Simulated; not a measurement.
HfCp(SMe)3 (C₈H₁₄HfS₃) was relaxed with r2SCAN-D4 (def2-SVP) in these states: charge +1 doublet, neutral singlet. The geometries follow in no particular order.

In the def2 sets Hf takes a core potential; there is no spin–orbit coupling.

A:

```xyz
26

Hf    0.0637   -0.0080    0.1706
C     1.1817   -0.9637   -1.8424
C     1.2426    0.4550   -1.9643
C    -0.0867    0.9394   -2.1155
C    -0.9707   -0.1754   -2.0714
C    -0.1830   -1.3527   -1.9085
H     2.0385   -1.6300   -1.7267
H     2.1503    1.0613   -1.9705
H    -0.3683    1.9863   -2.2495
H    -2.0561   -0.1445   -2.1828
H    -0.5663   -2.3735   -1.8494
S     1.0201    2.1227    1.0510
C     1.2983    1.8540    2.8339
H     0.7300    2.6193    3.3812
H     2.3726    2.0126    3.0139
H     1.0139    0.8475    3.1695
S     0.6895   -1.8512    1.5499
C     1.1597   -3.5092    0.9554
H     0.3526   -4.2063    1.2188
H     2.0807   -3.8027    1.4767
H     1.3238   -3.5061   -0.1298
S    -2.0539    0.8367    1.1833
C    -2.9547    2.0220    0.1426
H    -3.1306    2.9271    0.7410
H    -3.9292    1.5680   -0.0962
H    -2.4183    2.2713   -0.7809
```

B:

```xyz
26

Hf    0.575   -0.292   -0.153
C    -1.681   -0.004    0.965
C    -1.881    0.188   -0.428
C    -1.196    1.376   -0.811
C    -0.567    1.912    0.342
C    -0.862    1.056    1.440
H    -2.073   -0.830    1.560
H    -2.469   -0.452   -1.086
H    -1.158    1.789   -1.820
H     0.037    2.818    0.385
H    -0.516    1.194    2.465
S     0.589   -1.632   -2.198
C    -0.946   -2.634   -2.248
H    -0.719   -3.559   -2.796
H    -1.739   -2.094   -2.786
H    -1.294   -2.904   -1.240
S     1.121   -1.995    1.514
C     0.763   -1.417    3.214
H     1.317   -0.496    3.444
H     1.089   -2.205    3.907
H    -0.314   -1.247    3.356
S     2.666    0.950   -0.404
C     2.347    2.395   -1.486
H     3.244    2.553   -2.102
H     2.176    3.295   -0.876
H     1.491    2.234   -2.158
```

Task: Judge from the bond lengths which geometry belongs to which state (an estimate).

Result: A is the charge +1 doublet (Hf1–S17 2.386 Å, Hf1–C5 2.475 Å, Hf1–S12 2.496 Å); B is the neutral singlet (Hf1–S17 2.444 Å, Hf1–C5 2.532 Å, Hf1–S12 2.445 Å).

Time and hardware: of two timed runs behind this (r2SCAN-D4/def2-SVP relaxation; inputs of 26 atoms), the shorter needed 1.9 min of wall time and the longer 2.9 min, on one NVIDIA H100 GPU, with 2 threads of AMD EPYC 7R13. Launch command: `dft run in.yaml --threads 2 --pin off --events-out ev --progress --plain --max-ram 31744MiB --backend cuda --devices 0, --max-vram 18GiB`. The hosts and some GPUs were shared, and the program was a development build.
